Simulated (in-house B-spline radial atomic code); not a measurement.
Radial electron density of Pa VI (Pa5+), [Xe] 4f14 5d10 5f1 6s2 (6p1/2)2 (6p3/2)3. Computed with a radial B-spline atomic code at the basis-set limit: Dirac-Hartree-Fock, average of the jj configuration, Fermi nucleus of rms radius 5.69952 fm.

Columns: r (bohr), 4πr²n(r) (electrons per bohr), bar.

```
 0.00034    4.679 #
0.000423    6.467 ##
0.000526     8.87 ##
0.000654    12.08 ###
0.000814    16.36 ####
 0.00101    21.87 #####
 0.00126    29.16 #######
 0.00157    38.36 ##########
 0.00195    49.56 ############
 0.00242    62.89 ################
 0.00301    78.32 ####################
 0.00375    95.15 ########################
 0.00466    111.7 ############################
  0.0058    126.4 ################################
 0.00721    136.6 ##################################
 0.00897    140.3 ###################################
  0.0112      137 ##################################
  0.0139    129.4 ################################
  0.0173    123.3 ###############################
  0.0215    126.1 ################################
  0.0267      141 ###################################
  0.0332    162.4 #########################################
  0.0413    175.5 ############################################
  0.0514    168.3 ##########################################
  0.0639    148.7 #####################################
  0.0795    142.1 ####################################
  0.0989    158.8 ########################################
   0.123    169.8 ###########################################
   0.153    144.5 ####################################
    0.19    108.9 ###########################
   0.237    107.9 ###########################
   0.294    122.1 ###############################
   0.366    102.9 ##########################
   0.455    62.97 ################
   0.566     41.7 ##########
   0.705    36.23 #########
   0.876    27.38 #######
    1.09    16.81 ####
    1.36    10.71 ###
    1.69    6.978 ##
     2.1    3.438 #
    2.61    1.061 
    3.24   0.1849 
    4.04  0.01514 
    5.02 0.0005464 
    6.24 7.016e-06
```

On this grid the curve has 4 maxima, near 0.00897, 0.0413, 0.123, 0.294 bohr.

The 6p1/2 radial function P(r) = rR(r), positive near the nucleus, with its small component Q(r) (sign convention: Q ≈ (P' + κP/r)/2c):

```
r (bohr)         P           Q
 0.00022  0.002468    0.006996
 0.00034  0.003788    0.009711
0.000526  0.005649     0.01336
0.000814  0.008394      0.0182
 0.00126    0.0126      0.0245
 0.00195   0.01927     0.03238
 0.00301   0.02999     0.04154
 0.00466   0.04753     0.05108
 0.00721   0.07512     0.05839
  0.0112    0.1149      0.0588
  0.0173    0.1586     0.04627
  0.0267    0.1755     0.01779
  0.0413    0.1036    -0.01783
  0.0639  -0.09097    -0.03393
  0.0989   -0.2456   -0.009997
   0.153  -0.02974     0.02204
   0.237    0.3396     0.00954
   0.366  0.008892    -0.01593
   0.566   -0.5228   -0.004027
   0.876    0.1017     0.01068
    1.36    0.9228    0.004177
     2.1    0.6479    -0.00134
    3.24     0.133  -0.0006385
    5.02  0.005323  -3.384e-05
```

The run behind this took 1.7 s of wall time on one thread (processor not recorded).
